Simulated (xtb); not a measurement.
C₂H₃ClF₂Si, SMILES F/C=C\[Si@H](F)Cl. All values are semi-empirical tight-binding results from xtb (GFN2-xTB unless named), good for trends rather than for accurate numbers. Geometry optimised at GFN2-xTB. The structure was generated by enumeration; whether it is a known compound was not checked. The values are those of a single conformer.

Question: Estimate the properties. (The exact figures need the calculation; the answer reports its results.)

Answer: 
- orbital gap = 4.65 eV
- dipole moment = 1.79 D
- zero-point energy = 29.1 kcal/mol
- G − E(el) at 298.15 K (modified RRHO) = 8.4 kcal/mol
- static polarisability (D4 model) = 70.1 bohr³
- solvation energy, GFN2-xTB/ALPB(water) = -1.1 kcal/mol
- solvation energy, GFN2-xTB/ALPB(dmso) = -4.1 kcal/mol
